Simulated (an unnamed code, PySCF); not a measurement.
System: H₃B₂O, net charge -1, singlet state. 
Structure (B3LYP-D3(BJ)/def2-TZVP (unnamed code) minimum search):
SMILES: BO[BH-]
```xyz
6

O     -0.0752    -0.0530    -0.0081
B     -1.1903    -0.8293    -0.0777
H     -1.6404    -0.9247     1.0740
B      1.0276     0.6898    -0.0743
H      0.9423     1.8780    -0.2828
H      2.1132     0.1678     0.0332
```
Charge -1, spin multiplicity 1.

Total electronic energies in hartree. Correlated levels leave the core frozen; radicals and triplets are spin-unrestricted; no spin-orbit term is included. Non-relativistic. CBS(X,Y): correlation extrapolated as X^-3; Hartree-Fock from the larger set. [CCSD(T)-MP2]/basis is that difference in the basis named.

In the largest basis the Hartree-Fock reference is not the lowest determinant (it is unstable), so HF and MP2 rows are strained. The T1 diagnostic of CCSD in aug-cc-pVTZ is 0.034, which is high, so the coupled-cluster rows are less sure than usual.

```csv
level,program,energy (Eh)
PBE0-D3(BJ)/def2-TZVPD,unnamed code + dftd3,[?]
B2GP-PLYP/def2-TZVPD,unnamed code,-126.63135
B2PLYP-D4/def2-TZVPD,unnamed code + dftd4,[?]
MP2/cc-pwCVTZ,unnamed code,-126.44297
RI-MP2/aug-cc-pVTZ,unnamed code,-126.45165
SCS-MP2/cc-pVTZ,unnamed code,[?]
CCSD/cc-pwCVTZ,unnamed code,-126.46977
CCSD(T)/cc-pVDZ,PySCF,-126.34407
"RI-MP2/CBS(aug-cc-pVTZ,aug-cc-pVQZ)+[CCSD(T)-MP2]/aug-cc-pVTZ",unnamed code,-126.5566
```

Task: Some entries are withheld; supply them.

Result: 
- PBE0-D3(BJ)/def2-TZVPD, energy (Eh): -126.60755
- B2PLYP-D4/def2-TZVPD, energy (Eh): -126.66322
- SCS-MP2/cc-pVTZ, energy (Eh): -126.43699
